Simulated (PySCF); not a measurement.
The aim was a calculation of C₂H₃O (SMILES C=C=[OH+]), charge +1, singlet, at a GFN2-xTB geometry with TPSS/6-31G* in PySCF.

PySCF was given this input:
```python
from pyscf import gto, scf, dft

mol = gto.M(
    atom='''
C    -0.01166182   -0.08945283   -1.26513497
C    -0.00757544   -0.00008331   -0.00740794
H     0.04865840    0.76815996   -1.92812251
H    -0.05703832   -1.03326988   -1.79977604
O     0.10024135    0.07934483    1.19620992
H    -0.67812734    0.16756814    1.79347667
''',
    basis='6-31g*',
    charge=1,
    verbose=3,
)

mf = dft.RKS(mol)
mf.xc = ',tpss'
mf.kernel()
```

It wrote (shortened):

```
converged SCF energy = -133.806252435156
```

Q: Find the mistake and give the fix.

A: A comma was put ahead of the name, which keeps the correlation part alone. The run ends without an error, but with the wrong result: -133.80625 Eh against -152.87542 Eh for the correct input (19.07 Eh). Signs: functional in use ,tpss in place of tpss. Mend: 'tpss'.
```diff
 mf = dft.RKS(mol)
-mf.xc = ',tpss'
+mf.xc = 'tpss'
 mf.kernel()
```
